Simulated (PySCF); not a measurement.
Highest harmonic wavenumber (cm⁻¹) of eight silicon and germanium compounds: PBE-D3(BJ) beside PBE0-D3(BJ), computed with PySCF for isolated molecules in the bases named; differences from unrounded values. The eight are the first of their class met in an unordered collection, after screening for sound electronic states; none was chosen by its value. Each level has its own optimised geometry.

```tsv
molecule	basis	PBE0-D3(BJ)
Si(H)(Me)3 (C3H10Si), SMILES C[SiH](C)C	def2-SVP	3161
CH₇NOSi, SMILES C[SiH](O)N	def2-SVP	3920
C3H10OSi2, SMILES C[C@@H]1O[C@H]([SiH3])[SiH2]1	def2-SVP	3154
C₂H₃ClF₂Si, SMILES [Si@@H](F)(Cl)/C=C\F	def2-SVP	3224
CH3Cl3OSi, SMILES CO[Si](Cl)(Cl)Cl	def2-SVP	3171
C4H12Si2, SMILES CC([SiH2][SiH2]C)=C	def2-SVP	3236
C₂H₄ClNOSi, SMILES C[Si@@H](Cl)OC#N	def2-SVP	3178
C2H6GeN2, SMILES [NH2][Ge@H]1[CH]=N[CH2]1	def2-SVP	3703
```

Estimate the PBE-D3(BJ) values and say how PBE-D3(BJ) differs from PBE0-D3(BJ) over the set. (The exact figures need the calculation; the answer reports its results.)


| molecule | PBE-D3(BJ) | difference |
|---|---|---|
| Si(H)(Me)3 (C3H10Si), SMILES C[SiH](C)C | 3073 | -88 |
| CH₇NOSi, SMILES C[SiH](O)N | 3745 | -175 |
| C3H10OSi2, SMILES C[C@@H]1O[C@H]([SiH3])[SiH2]1 | 3062 | -91 |
| C₂H₃ClF₂Si, SMILES [Si@@H](F)(Cl)/C=C\F | 3131 | -93 |
| CH3Cl3OSi, SMILES CO[Si](Cl)(Cl)Cl | 3072 | -99 |
| C4H12Si2, SMILES CC([SiH2][SiH2]C)=C | 3142 | -93 |
| C₂H₄ClNOSi, SMILES C[Si@@H](Cl)OC#N | 3091 | -86 |
| C2H6GeN2, SMILES [NH2][Ge@H]1[CH]=N[CH2]1 | 3558 | -145 |
PBE-D3(BJ) lies below PBE0-D3(BJ) in 8 and above it in 0 of the eight; the mean signed difference is -109 and the largest -175 cm⁻¹.
